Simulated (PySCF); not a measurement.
Screening by computed properties: pick the candidate that meets the target.

Species are written as SMILES; each is one conformer at its optimised geometry, gas phase, non-relativistic unless stated. Electronic properties by PySCF.

The conformers computed, where there is a choice (atom-mapped SMILES and torsion angles):
- `[CH2:1]=[C:2]([O:3][CH2:4][CH3:5])[C:6](=[O:7])[CH:8]=[O:9]`: C1–C2–O3–C4 3°, C2–O3–C4–C5 178°, C1–C2–C6–O7 9°, C2–C6–C8–O9 86°
- `[CH3:1][CH2:2][C@@H:3]([F:4])[C@@:5]([CH3:6])([F:7])[S:8](=[O:9])(=[O:10])[Cl:11]`: C1–C2–C3–F4 67°, C2–C3–C5–C6 -161°, C3–C5–S8–O9 66°
- `[CH3:1][CH2:2][CH2:3][C:4]([NH2:5])=[O:6]`: C1–C2–C3–C4 180°, C2–C3–C4–N5 180°, H–N5–C4–C3 0°, H–N5–C4–C3 180°
- `[CH2:1]=[CH:2][O:3]/[CH:4]=[CH:5]\[C:6](=[O:7])[O:8][CH3:9]`: C1–C2–O3–C4 180°, C2–O3–C4–C5 180°, C4–C5–C6–O7 0°, C5–C6–O8–C9 180°
- `[CH3:1][O:2][C@@H:3]([CH3:4])[CH2:5][S:6](=[O:7])(=[O:8])[Cl:9]`: C1–O2–C3–C4 91°, O2–C3–C5–S6 41°, C3–C5–S6–O7 -97°

The conformers of `CCO[Si@H](O)[SiH2][SiH2]Cl` and `C[C@@H]1C[C@]2(Cl)C[C@H]1C[C@H]2F` aren't listed.

Problem. Wanted: HOMO energy between -9 eV and -8 eV (PBE0/pcSseg-1) and HOMO–LUMO gap above 8 eV (PBE0/pcSseg-1), at GFN2-xTB geometries. Which candidate meets both?
A. `CC[C@@H](F)[C@@](C)(F)S(=O)(=O)Cl`
B. `C=C(OCC)C(=O)C=O`
C. `CCCC(N)=O`
D. `CCO[Si@H](O)[SiH2][SiH2]Cl`
E. `Cc1ccc2sc(C)nc2c1`
F. `C1[C@@H](C)[C@H]2C[C@@]1([C@H](F)C2)Cl`

Solution. F. Computed values:
```
                               species  HOMO energy  HOMO–LUMO gap
     CC[C@@H](F)[C@@](C)(F)S(=O)(=O)Cl     -9.33 eV        7.56 eV
C1[C@@H](C)[C@H]2C[C@@]1([C@H](F)C2)Cl     -8.11 eV        8.96 eV
            CCO[Si@H](O)[SiH2][SiH2]Cl     -7.93 eV        6.90 eV
                             CCCC(N)=O     -7.29 eV        8.24 eV
                      C=C(OCC)C(=O)C=O     -7.17 eV        5.10 eV
                     Cc1ccc2sc(C)nc2c1     -6.65 eV        5.73 eV
```

Problem. Wanted: dipole moment above 4 D (PBE0/pcSseg-1) and smallest rotational constant above 0.8 GHz (GFN2-xTB), at GFN2-xTB geometries. Which candidate meets both?
A. `C(N)(=O)CCC`
B. `c1(C)nc2c(s1)ccc(c2)C`
C. `CO[C@@H](C)CS(=O)(=O)Cl`
D. `O(C=C)/C=C\C(OC)=O`
E. `C=C(OCC)C(=O)C=O`

Solution. E. Computed values:
```csv
species,dipole moment,smallest rotational constant
c1(C)nc2c(s1)ccc(c2)C,0.73 D,0.519 GHz
O(C=C)/C=C\C(OC)=O,2.46 D,0.628 GHz
C(N)(=O)CCC,3.66 D,1.582 GHz
C=C(OCC)C(=O)C=O,4.47 D,0.826 GHz
CO[C@@H](C)CS(=O)(=O)Cl,5.29 D,0.709 GHz
```

Time and hardware: 8 timed runs behind this (PBE0/pcSseg-1 NMR shielding; inputs of 15 to 22 atoms) took 24 s to 2.8 min of wall time each (median 49 s), on one thread of various Arm Neoverse and Intel Xeon processors (where recorded). Some hosts were shared, so the times are rough.
